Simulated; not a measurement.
Valence configurations of Ac (all share [Rn]). Method: scalar-relativistic Kohn-Sham, r2SCAN, spin-unpolarised, spherical densities, finite nucleus; meta-GGA in the generalised Kohn-Sham scheme; Fermi nuclear charge, rms radius 5.6697 fm; computed with a radial shooting solver on a logarithmic mesh with Libxc functionals. Energies are relative to 6d1 7s2; eigenvalues in eV.

valence          E (eV)   e(5f)   e(6d)   e(7p)   e(7s)
6d1 7s2           0.000       -  -2.131       -  -4.033
7s2 7p1           1.361       -       -  -1.929  -5.104
6d1 7s1.5 7p0.5   1.478       -  -2.623  -1.448  -4.371
6d2 7s1           1.887       -  -1.730       -  -3.572
6d1 7s1 7p1       2.925       -  -3.054  -1.763  -4.635
6d3               3.684       -  -1.413       -       -
7s1 7p2           4.520       -       -  -2.452  -5.607
5f1 6d1 7s1       4.541  -0.223  -3.206       -  -4.909

NIST lists [Rn] 6d1 7s2 as the ground configuration; this level of theory agrees among the configurations tried. The energies are those of spherical spin-averaged densities, not of single terms. No valid solution was reached for [Rn] 5f0.5 6d0.5 7s2; [Rn] 5f1 7s2.

Timing: 10 timed runs behind this (2 unconverged or failed) lasted 0.18 to 2.1 s of wall time each (median 0.19 s), on one thread (processor not recorded).
